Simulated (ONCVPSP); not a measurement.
**uranium (U): ONCV pseudisation with LDA (Perdew-Wang 92), scalar-relativistic reference atom.**

U, optimised norm-conserving Vanderbilt (ONCV), made with ONCVPSP 4.0.1 (LDA (Perdew-Wang 92), scalar-relativistic). Core [Rn], reference 5f3 6d1 7s1.75 7p0.25. Waves: 7s: rc 2.95 bohr, ncon 4, nbas 9, qcut 1.8 1/bohr, 2 projectors, debl 1 Ha; 7p: rc 3.35 bohr, ncon 5, nbas 9, qcut 2.6 1/bohr, 3 projectors, debl 3.4 Ha; 6d: rc 3.85 bohr, ncon 4, nbas 8, qcut 3.2 1/bohr, 2 projectors, debl 4 Ha; 5f: rc 1.35 bohr, ncon 5, nbas 8, qcut 7.5 1/bohr, 2 projectors, debl 3 Ha. Local part: polynomial inside 1.25 bohr (lpopt 5, dvloc0 6 Ha). Core correction: none.

All-electron outer shells of the reference configuration (LDA (PZ), scalar-relativistic, ld1.x):

```json
{"shell": "6s", "level (eV)": "-48.45", "outermost node (bohr)": "0.78", "outermost maximum (bohr)": "1.35"}
{"shell": "6p", "level (eV)": "-23.73", "outermost node (bohr)": "0.89", "outermost maximum (bohr)": "1.61"}
{"shell": "7s", "level (eV)": "-4.64", "outermost node (bohr)": "1.75", "outermost maximum (bohr)": "3.42"}
{"shell": "5f", "level (eV)": "-3.84", "outermost node (bohr)": "0.44", "outermost maximum (bohr)": "1.07"}
{"shell": "6d", "level (eV)": "-2.76", "outermost node (bohr)": "1.07", "outermost maximum (bohr)": "2.41"}
{"shell": "7p", "level (eV)": "-1.42", "outermost node (bohr)": "2.21", "outermost maximum (bohr)": "4.91"}
```

Task: Does the generator finish with these settings?

Result: No. ONCVPSP 4.0.1 stopped with "ERROR pspot: first pseudo wave function has node, program will stop": the optimised pseudo-wave of the first projector has a node, so the radial equation cannot be inverted for a potential. It happened in the p channel.

The ONCVPSP run behind this lasted 2.1 s of wall time on one thread (processor not recorded).
